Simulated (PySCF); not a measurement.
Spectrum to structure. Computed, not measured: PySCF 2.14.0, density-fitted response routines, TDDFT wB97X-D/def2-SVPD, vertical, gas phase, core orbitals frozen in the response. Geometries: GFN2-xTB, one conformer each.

```csv
state,E (eV),λ (nm),f
S1,6.87,180.5,0.023
S2,7.04,176.0,0.394
S3,7.45,166.3,0.014
S4,7.81,158.8,0.019
S5,7.97,155.6,0.022
S6,8.08,153.5,0.016
S7,8.27,149.8,0.0018
S8,8.46,146.5,0.0040
```

Task: Which candidate is it? All have the formula C4H9FSi.
A. `C[Si@H]1C[C@@H](F)C1`
B. `C[Si@H]1C[C@H](F)C1`
C. `C=C(C)[SiH2]CF`
D. `F[SiH]1CCCC1`

Result: C. Its S1, at 6.87 eV, is the lowest among the candidates; the nearest of the others has S1 at 7.50 eV. S1 is HOMO-1→LUMO (63%), HOMO-2→LUMO (20%), HOMO→LUMO (8%). Löwdin shares by element: HOMO carbon 78% (atoms not listed hold the other 22%); LUMO carbon 59% or more, silicon 12%, hydrogen 6% or more (atoms not listed hold the other 24%). At the same level the other candidates give, for their lowest levels:
- `F[SiH]1CCCC1`: 7.50 eV (f 0.005); 8.18 eV (f 0.004); 8.20 eV (f 0.010); 8.52 eV (f 0.058); 8.81 eV (f 0.067); T1 7.17 eV; HOMO -10.00, LUMO 2.21 eV
- `C[Si@H]1C[C@@H](F)C1`: 7.76 eV (f 0.005); 7.94 eV (f 0.158); 8.06 eV (f 0.010); 8.12 eV (f 0.023); 8.17 eV (f 0.018); T1 7.08 eV; HOMO -9.93, LUMO 2.17 eV
- `C[Si@H]1C[C@H](F)C1`: 7.70 eV (f 0.010); 7.82 eV (f 0.118); 7.90 eV (f 0.011); 8.10 eV (f 0.043); 8.15 eV (f 0.029); T1 6.99 eV; HOMO -9.90, LUMO 2.16 eV

Shape of the structure used: `[CH2:1]=[C:2]([CH3:3])[SiH2:4][CH2:5][F:6]`: C1–C2–Si4–C5 120°, C2–Si4–C5–F6 67°.
Triplets come from the Tamm–Dancoff approximation.

Timing: 4 timed runs behind this (TDDFT wB97X-D/def2-SVPD; inputs of 15 atoms) needed 32 to 73 s of wall time each, on one thread of Arm Neoverse N1 or Arm Neoverse V1 (where recorded). Some hosts were shared with other jobs, which can slow a run.
